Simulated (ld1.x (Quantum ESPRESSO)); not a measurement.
# PBE RRKJ dataset for Po (Z = 84), scalar-relativistic all-electron reference.

ld1.x (Quantum ESPRESSO) 7.5 input, shortened:

```
&input
   title='Po', zed=84., rel=1, dft='PBE', iswitch=3,
   config='[Xe] 4f14 5d10 6s2 6p4'
 /
 &inputp
   pseudotype=2, tm=.false., lloc=1,
   nlcc=.true., new_core_ps=.true., rcore=1.25
 /
3
6S  1  0   2.00   0.00  1.90  1.90  0.0
5D  3  2  10.00   0.00  1.75  1.75  0.0
6P  2  1   4.00   0.00  2.50  2.50  0.0
 &test
   configts(1)='5d10 6s2 6p4'
 /
```

Task: Is a potential produced?

Result: No. ld1.x (Quantum ESPRESSO) 7.5 stopped with "compute_chi: n is too large": the Bessel-function wave could not be built (negative determinant in compute_phi), and the routine for χ then failed on it.

The calculation behind this lasted 0.11 s of wall time on one thread (processor not recorded).
